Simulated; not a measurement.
Start from `C[SiH2]NCO` and change one atom or group to get `C[SiH2]NCF`.

PBE0-D4/def2-TZVP geometries, multiplicity 1. Each molecule was computed in one conformer, which needn't be the lowest.

```json
{"property": "HOMO–LUMO gap (ωB97M-V/def2-TZVPP) / eV", "`C[SiH2]NCO`": "11.63"}
{"property": "HOMO–LUMO gap (PBE0/def2-TZVPP) / eV", "`C[SiH2]NCO`": "7.79"}
{"property": "size of the dipole moment (ωB97M-V/def2-TZVPP) / D", "`C[SiH2]NCO`": "1.36"}
{"property": "HOMO energy (PBE/def2-TZVPP) / eV", "`C[SiH2]NCO`": "-5.68"}
{"property": "HOMO–LUMO gap (B3LYP/def2-TZVPP) / eV", "`C[SiH2]NCO`": "7.30"}
{"property": "size of the dipole moment (B3LYP/def2-TZVPP) / D", "`C[SiH2]NCO`": "1.36"}
```

**Question.** What does the change do to each property? (Best estimate.)

**Answer.** Computed: 
```csv
property,`C[SiH2]NCF`,shift
HOMO–LUMO gap (ωB97M-V/def2-TZVPP) / eV,12.13,0.50
HOMO–LUMO gap (PBE0/def2-TZVPP) / eV,8.34,0.55
size of the dipole moment (ωB97M-V/def2-TZVPP) / D,1.74,0.38
HOMO energy (PBE/def2-TZVPP) / eV,-6.22,-0.54
HOMO–LUMO gap (B3LYP/def2-TZVPP) / eV,7.85,0.55
size of the dipole moment (B3LYP/def2-TZVPP) / D,1.76,0.40
```

Dipoles are sizes alone; their direction can turn.

B3LYP here is the variant with VWN-RPA as its local correlation; programs differ in this.

Positive LUMOs are unbound, so they and the gaps depend on the basis.

Wall-clock times of runs on species here (13 to 14 atoms): PBE0-D4/def2-TZVPP single point (2 runs), 2.4 to 3.6 s each; wB97M-V/def2-TZVPP single point (2 runs), 7.5 to 14 s each; PBE0-D4/def2-TZVP relaxation (2 runs), 24 to 48 s each. They ran on 4 threads of Arm Neoverse V1 or Intel Xeon Platinum 8559C. The hosts were shared with other jobs. The program was a development build.
